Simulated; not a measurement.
The structure below was handed to an optimiser as a first guess. H6NSi3, drawn as N/[Si]=[SiH]/[SiH3].

```xyz
10

Si     1.1385    -0.2360     0.9536
Si    -0.1879     0.1020    -0.5414
Si    -2.3739     0.1809    -0.0929
N      2.8889    -0.2995     0.5963
H      0.2895     0.2948    -1.9186
H     -2.8001    -1.1035     0.4823
H     -2.6351     1.2606     0.8704
H     -3.1195     0.4367    -1.3341
H      3.5720    -0.4735     1.3655
H      3.2276    -0.1626    -0.3811
```
Charge 0, spin multiplicity 2.

### Question
Where does a relaxation with B3LYP (VWN5)-D3(BJ)/def2-TZVP, unrestricted take it?

### Answer
After 39 energy evaluations the energy has fallen by 1.27 eV and the intended bonds are there. The end point (Cs): very flat minimum (lowest mode 19 cm⁻¹; its symmetry is not resolved).

Final geometry:
```xyz
10

Si     1.4285     0.3091     1.4046
Si    -0.1027    -0.0891    -0.3398
Si    -2.4039     0.2175    -0.1634
N      2.8504    -0.1433     0.5409
H      0.3067    -0.5986    -1.6858
H     -3.1447    -1.0526    -0.3751
H     -2.7088     0.7215     1.1981
H     -2.9027     1.2034    -1.1563
H      3.7542    -0.1011     0.9896
H      2.9231    -0.4669    -0.4127
```

Another start of this set ends 0.97 eV lower at this level (N1[SiH2][SiH][SiH2]1; Cs). At the end point <S²> = 0.76. Bonds are judged by distance (1.2 times the sum of covalent radii, 1.32 for bridging hydrogen, 1.5 where pieces are held stiffly; atoms across a flat four-ring of two O, N, S or halogen bridges, and doubly bridged s-block atoms, are not joined).
